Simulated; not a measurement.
Species: the samarium ion Sm3+. Configuration: [Kr] 4d10 4f5 5s1 5p6 5d1 (not the ground configuration).

Method: scalar-relativistic Kohn-Sham, LDA (Slater exchange, Perdew-Wang correlation), spin-polarised, spherical densities, point nucleus; open shells are filled with parallel spins first (spin-orbit coupling, left out, can overturn this in heavy ions); computed with a radial shooting solver on a logarithmic mesh with Libxc functionals.

Energy parts (eV):
total: -283460.48
kinetic: 302952.43
electron-nucleus: -688269.26
Hartree: 108035.40
exchange-correlation: -6179.06

Orbitals (lengths in bohr, moments of r in powers of bohr):
| orbital | occ. | eigenvalue (eV) | <r> |
|---|---|---|---|
| 1s up | 1 | -46669.92 | 0.02276 |
| 1s down | 1 | -46669.80 | 0.02276 |
| 2s up | 1 | -7656.773 | 0.09707 |
| 2s down | 1 | -7656.592 | 0.09707 |
| 2p up | 3 | -6836.858 | 0.08550 |
| 2p down | 3 | -6836.705 | 0.08550 |
| 3s up | 1 | -1705.836 | 0.2553 |
| 3s down | 1 | -1703.906 | 0.2552 |
| 3p up | 3 | -1449.524 | 0.2536 |
| 3p down | 3 | -1447.607 | 0.2534 |
| 3d up | 5 | -1101.512 | 0.2312 |
| 3d down | 5 | -1099.979 | 0.2310 |
| 4s up | 1 | -368.5011 | 0.5788 |
| 4s down | 1 | -364.0325 | 0.5787 |
| 4p up | 3 | -284.0807 | 0.6124 |
| 4p down | 3 | -279.6160 | 0.6123 |
| 4d up | 5 | -165.5561 | 0.6676 |
| 4d down | 5 | -161.0825 | 0.6676 |
| 5s up | 1 | -75.5276 | 1.358 |
| 5s down | 0 | -71.9857 | 1.373 |
| 5p up | 3 | -53.8186 | 1.552 |
| 5p down | 3 | -50.7876 | 1.579 |
| 4f up | 5 | -37.9594 | 0.8814 |
| 4f down | 0 | -33.6351 | 0.8995 |
| 5d up | 1 | -27.0256 | 2.112 |
| 5d down | 0 | -25.0723 | 2.189 |

The highest occupied level is 5d up at -27.026 eV. The configuration is held as typed, so some empty levels lie below it. Spin moment in Bohr magnetons: 7. The density falls to 0.001 e/bohr^3 at r = 3.52 bohr. Summed over all electrons, <r^2> = 38.45 bohr^2, which gives a Langevin (diamagnetic) susceptibility term of -30.5 x 10^-6 cm^3/mol.

Cost: the calculation behind this needed 0.26 s (wall time) on one thread (processor not recorded).
